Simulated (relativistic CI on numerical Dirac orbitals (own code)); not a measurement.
At32+: computed level list

These numbers are calculated, not measured: Dirac-Coulomb-Breit CI, KLI orbitals optimised for each configuration, model QED (radiative potential, 1s self-energy scaled to tabulated hydrogen-like ionisation energies), unscaled Slater integrals (own radial code, finite nucleus).

Configurations in the expansion (outside the closed core [Ar] 3d10 4p6 4d10): 4s2 4f7, 4s2 4f6 5s, 4s2 4f5 5s2, 4s 4f8, 4f9. Levels of other configurations are missing.

The lowest level is 4s2 4f7 8S°_7/2, with 57 % of that term; Hund's rules for 4s2 4f7 give 8S° with J = 7/2, in agreement.

```
No.  Configuration  Term     J  E (cm⁻¹)   %  Next component (%)  Lifetime (s)  jj configuration (%)
  1        4s2 4f7   8S°   7/2       0.0  57              28 6P°                4f5/2^5 4f7/2^2 (35)
  2        4s2 4f7   8S°   7/2   58839.0  16              14 4H°      2.52e-04            4f7/2 (67)
  3        4s2 4f7   6P°   5/2   88209.8  31              27 6D°      1.17e-04  4f5/2^5 4f7/2^2 (69)
  4        4s2 4f7   6I°   7/2   94549.6  28              22 4H°      2.11e-04  4f5/2^5 4f7/2^2 (60)
  5        4s2 4f7   6I°   9/2   94592.7  28              24 4H°      5.06e-04  4f5/2^5 4f7/2^2 (85)
  6        4s2 4f7   6I°  17/2  102059.6  43              32 4K°                4f5/2^5 4f7/2^2 (69)
  7        4s2 4f7   6P°   3/2  104084.3  48              24 6D°      5.91e-03  4f5/2^5 4f7/2^2 (44)
  8        4s2 4f7   6I°  11/2  110034.7  46              20 4H°      6.39e-03  4f5/2^5 4f7/2^2 (56)
  9        4s2 4f7   6I°  13/2  114996.4  48              16 4H°      1.62e-01  4f5/2^5 4f7/2^2 (53)
 10        4s2 4f7   6I°  15/2  118887.5  61              20 4K°      6.29e-03  4f5/2^4 4f7/2^3 (48)
 11        4s2 4f7   6D°   9/2  120282.3  26              24 6I°      4.87e-04  4f5/2^4 4f7/2^3 (58)
 12        4s2 4f7   4D°   7/2  127750.2  25              15 6D°      1.89e-04  4f5/2^5 4f7/2^2 (56)
 13        4s2 4f7   4G°   5/2  136626.8  21              18 6D°      1.71e-04  4f5/2^5 4f7/2^2 (49)
 14        4s2 4f7   6G°  11/2  143788.4  30              19 6F°      1.74e-03  4f5/2^5 4f7/2^2 (50)
 15        4s2 4f7   6I°   7/2  144914.7  25              17 6D°      1.19e-04  4f5/2^4 4f7/2^3 (50)
 16        4s2 4f7   4F°   9/2  146337.8  20              17 4G°      4.88e-04  4f5/2^5 4f7/2^2 (48)
 17        4s2 4f7   4N°  17/2  147668.2  28              27 6I°      3.51e-04  4f5/2^4 4f7/2^3 (64)
 18        4s2 4f7   6P°   5/2  149116.0  35              19 4D°      1.19e-04  4f5/2^4 4f7/2^3 (48)
 19        4s2 4f7   6D°   1/2  152489.3  83               8 4P°      2.48e-04  4f5/2^4 4f7/2^3 (57)
 20        4s2 4f7   4D°   3/2  153124.2  29              21 6D°      1.51e-03  4f5/2^4 4f7/2^3 (45)
 21        4s2 4f7   6D°   3/2  155116.6  25              23 6P°      1.43e-04  4f5/2^4 4f7/2^3 (71)
 22        4s2 4f7   6H°  13/2  155949.9  16              16 4H°      6.17e-04  4f5/2^5 4f7/2^2 (53)
 23        4s2 4f7   4G°  11/2  156817.5  22              19 2H°      3.59e-04  4f5/2^4 4f7/2^3 (46)
 24        4s2 4f7   6G°  13/2  161960.6  33              21 4H°      1.05e-03  4f5/2^4 4f7/2^3 (40)
 25        4s2 4f7   4F°   7/2  165919.5  24              22 4G°      4.16e-04  4f5/2^5 4f7/2^2 (51)
 26        4s2 4f7   4D°   1/2  170111.5  51              40 6F°      6.28e-04  4f5/2^4 4f7/2^3 (45)
 27        4s2 4f7   4G°   9/2  171270.8  21              17 6D°      1.96e-04  4f5/2^4 4f7/2^3 (54)
 28        4s2 4f7   4N°  19/2  171670.0  42              25 4L°      7.38e-04  4f5/2^4 4f7/2^3 (95)
 29        4s2 4f7   4N°  23/2  172700.0  51              33 2O°                4f5/2^4 4f7/2^3 (93)
 30        4s2 4f7   4I°  15/2  173877.1  26              19 2K°      4.61e-04  4f5/2^5 4f7/2^2 (53)
 31        4s2 4f7   4L°  13/2  177359.0  31              27 4H°      2.68e-04  4f5/2^4 4f7/2^3 (88)
 32        4s2 4f7   6G°   7/2  177550.2  29              12 6D°      1.08e-04  4f5/2^4 4f7/2^3 (61)
 33        4s2 4f7   4G°   9/2  179884.5  22              20 2H°      8.67e-04  4f5/2^4 4f7/2^3 (48)
 34        4s2 4f7   4K°  11/2  183286.5  32              19 2I°      1.80e-04  4f5/2^4 4f7/2^3 (85)
 35        4s2 4f7   4N°  21/2  183889.6  58              15 4M°      1.78e-02  4f5/2^4 4f7/2^3 (79)
 36        4s2 4f7   4L°  15/2  184571.6  50              12 4K°      2.29e-04  4f5/2^4 4f7/2^3 (78)
 37        4s2 4f7   6G°   5/2  184596.3  29              26 4G°      2.89e-04  4f5/2^4 4f7/2^3 (65)
 38        4s2 4f7   4H°   7/2  189743.5  26              20 2G°      8.57e-05  4f5/2^4 4f7/2^3 (58)
 39        4s2 4f7   6F°   5/2  190043.6  24              20 4F°      3.20e-04  4f5/2^4 4f7/2^3 (56)
 40        4s2 4f7   4H°  11/2  191358.2  32              18 6H°      2.59e-04  4f5/2^4 4f7/2^3 (86)
 41        4s2 4f7   2P°   3/2  194224.1  20              17 4D°      1.58e-04  4f5/2^5 4f7/2^2 (36)
 42        4s2 4f7   4H°   9/2  194258.2  24              20 6G°      1.87e-04  4f5/2^4 4f7/2^3 (72)
 43        4s2 4f7   4L°  17/2  197809.6  32              29 4N°      2.46e-04  4f5/2^3 4f7/2^4 (54)
 44        4s2 4f7   6F°   3/2  198532.4  36              15 6G°      1.69e-04  4f5/2^4 4f7/2^3 (52)
 45        4s2 4f7   4F°   5/2  198885.6  22              14 4D°      1.56e-04  4f5/2^4 4f7/2^3 (47)
```

Energies count from the lowest computed level; ° marks odd parity; lifetimes are radiative, by E1, M1, E2, M2 decay to levels of this space only; some are left blank where a channel outside the calculation adds to the decay or the decay crosses a small, uncertain gap. Filled j subshells are mostly left out of the jj labels.

The mean weight of the leading LS term, summed over parents, in these 45 levels is 33 %, and that of the leading jj configuration (from the same eigenvectors) 59 %, so jj coupling describes them better and the LS labels are nominal.

At this charge energies of transitions that change n are usually good to better than 1 %, and those within a shell (Δn = 0) to a few per cent. Terms inside the open d or f shell come out 10 to 20 % too wide with unscaled integrals.

LS names give the leading component of a level, which can be under half, so a name can repeat, a term be missing and a line seem to break the LS rules.

Time and hardware: the calculation behind this took 1 s (wall time) on one thread (processor not recorded).
